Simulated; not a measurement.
Fractional charge and spin in the 6p shell of polonium: the spin-up occupation runs from 2 to 3 and the spin-down occupation from 0 to 1; the fullest corner is Po, [Hg] 6p(up 3, down 1). All-electron calculation, scalar-relativistic Kohn-Sham, r2SCAN, spin-polarised, spherical densities, finite nucleus; meta-GGA in the generalised Kohn-Sham scheme; Fermi nuclear charge, rms radius of each element as measured or else 0.836 A^(1/3) + 0.57 fm. Program: a radial shooting solver on a logarithmic mesh with Libxc functionals. Energy (eV) minus the two flat planes that join the four corners (they meet along the diagonal where the two added fractions sum to one electron); zero is where a piecewise linear energy would lie.

down \ up       2     2.5       3
0           0.000  -0.999   0.000
0.5        -0.879   0.277  -0.774
1           0.000  -0.889   0.000

Corners above the fullest one (they belong to Po+ and the next ion): (up 3, down 0) 7.886 eV, (up 2, down 1) 9.967 eV, (up 2, down 0) 26.059 eV. With half an added electron in each spin the energy lies 0.277 eV from the planes, and with half an added electron in spin up alone -0.999 eV. The planes are only a guide here: the flat-plane condition holds for ground states with one frontier orbital, while this shell is degenerate and averaged over m.

Time and hardware: 9 timed runs behind this took 0.19 to 2.9 s of wall time each (median 0.22 s), on one thread (processor not recorded).
